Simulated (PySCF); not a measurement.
Gas-phase reaction: 4 InCH3 + C2H5OH = 4 InH3 + C6H5OH (phenol)

Computed with PySCF and rigid-rotor harmonic-oscillator thermochemistry at 1 bar. S°(298 K) at PBE0/def2-TZVP differs from the NASA 1993 table for C2H5OH (-11 J/mol/K); whether the harmonic model or the table's entry is off was not settled. † marks an energy on the PBE0/def2-TZVP geometry and frequencies; other levels use their own. All species are closed-shell singlets. B3LYP is the form with VWN-RPA correlation. In: scalar-relativistic def2 core potential, no spin-orbit coupling. No R ln 2 is added for the mirror-image form of C2H5OH. InCH3, InH3: computed as isolated molecules; such fragments, hydroxides, amides, oligomers or adducts are transient or little studied in the gas. The harmonic model lacks anharmonicity and excited electronic states, which grow with temperature; levels with a mode under 35 cm⁻¹ are left out. Internal rotation in C2H5OH, C6H5OH (phenol) is treated as a harmonic vibration of one conformer, which makes the entropy rough.

ΔH° and ΔS° at 298 K: B3LYP/def2-TZVP† 332 kJ, -78 J/K; HF/def2-TZVP† 257 kJ, -78 J/K; M06-2X/def2-TZVP† 336 kJ, -78 J/K; PBE/def2-SVP 274 kJ, -80 J/K.

With the heat capacities included, give log10 K (1 bar) at 500, 800, 1200, 1800, 2500 K from B3LYP/def2-TZVP†, HF/def2-TZVP†, M06-2X/def2-TZVP†, PBE/def2-SVP.


```tsv
T (K)	B3LYP/def2-TZVP†	HF/def2-TZVP†	M06-2X/def2-TZVP†	PBE/def2-SVP
500	-38.7	-30.8	-39.1	-32.7
800	-25.3	-20.3	-25.5	-21.6
1200	-17.5	-14.2	-17.7	-15.1
1800	-12.0	-9.9	-12.2	-10.5
2500	-8.9	-7.3	-8.9	-7.7
```
